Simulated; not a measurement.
Ac2+, configuration [Rn] 7s(up 0.5, down 0.5) (fractional occupations, a model configuration). All-electron calculation, scalar-relativistic Kohn-Sham, PBE, spin-polarised, spherical densities, finite nucleus; Fermi nuclear charge, rms radius 5.6697 fm. Program: a radial shooting solver on a logarithmic mesh with Libxc functionals.

Radial electron density D(r) = 4 pi r^2 rho(r):

r (bohr),D(r) (e/bohr)
0.0005655,8.387
0.0006636,10.53
0.0007726,13.04
0.0009066,16.26
0.001064,20.18
0.001239,24.65
0.001453,30.26
0.001706,36.89
0.002002,44.61
0.00233,52.98
0.002735,62.80
0.003209,73.51
0.003736,84.21
0.004384,95.56
0.005145,106.3
0.005989,115.3
0.007029,122.4
0.008248,126.5
0.009679,127.1
0.01127,124.5
0.01322,119.6
0.01552,114.5
0.01807,112.1
0.0212,115.0
0.02488,124.9
0.02896,139.9
0.03399,157.5
0.03988,170.4
0.0468,172.4
0.05449,163.2
0.06394,147.6
0.07504,137.1
0.08735,139.9
0.1025,154.1
0.1203,165.1
0.14,158.5
0.1643,132.9
0.1929,106.4
0.2263,98.85
0.2635,108.7
0.3092,116.9
0.3628,105.3
0.4224,79.23
0.4957,53.32
0.5817,39.97
0.6772,35.73
0.7947,31.53
0.9326,24.29
1.094,16.73
1.274,11.84
1.495,9.010
1.755,6.977
2.043,4.979
2.397,3.013
2.813,1.623
3.275,0.8879
3.843,0.4920
4.51,0.2630
5.292,0.1176
6.161,0.04206
7.23,0.009940
8.484,0.001520
9.877,0.0001620

D(r) has 4 maxima, at r = 0.00915, 0.0443, 0.123, 0.309 bohr, and minima at 0.0182, 0.0787, 0.219 bohr, inside which lie 1.85, 10.92, 30.01 electrons.

Run time: the calculation behind this took 0.34 s on one thread (processor not recorded).
